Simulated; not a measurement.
Consider the redistribution: `[OH][GeH]([Cl])[GeH3]` + `[CH3][Ge]([OH])([OH])[GeH3]` → `[OH][GeH]([GeH3])[GeH3]` + `[CH3][Ge]([OH])([OH])[Cl]`.

Gas-phase electronic energies from the program, PBE0-D4/def2-TZVP geometries. CCSD(T)/CBS adds triple-zeta CCSD(T) − MP2 to the extrapolated MP2 energy (def2 sets, frozen cores). For Ge outer-core shells are correlated without core-valence functions, which leaves a few kJ/mol of doubt a bond. Scalar relativity is left out up to krypton. One conformer a species, not always the lowest.

```csv
species,HF/def2-TZVPP energy (Eh)
`[OH][GeH]([Cl])[GeH3]`,-4688.13344
`[CH3][Ge]([OH])([OH])[GeH3]`,-4343.14090
`[OH][GeH]([GeH3])[GeH3]`,-6305.68380
`[CH3][Ge]([OH])([OH])[Cl]`,-2725.59754
```

**Question.** Work out ΔE.

**Answer.** ΔE = (-6305.68380) + (-2725.59754) − (-4688.13344) − (-4343.14090) = -0.00700 Eh = -18.4 kJ/mol. CCSD(T)/CBS gives -13.8 kJ/mol.

Largest T1 diagnostic among the species: 0.012.

From PBE to PBE0 (25 % exact exchange), in def2-TZVPP and without D4, ΔE moves by −4.2 kJ/mol. In def2-TZVPP, CCSD(T) changes the Hartree–Fock value by +3.3 kJ/mol (the triples alone add +0.7 kJ/mol) and MP2 changes it by +3.1 kJ/mol.

Wall-clock times of runs on species here: PBE0-D4/def2-TZVP vibrational analysis (2 runs), 2.8 to 3.1 min each. They ran on 4 threads of Arm Neoverse V2 (where recorded). Some shared hosts; development build.
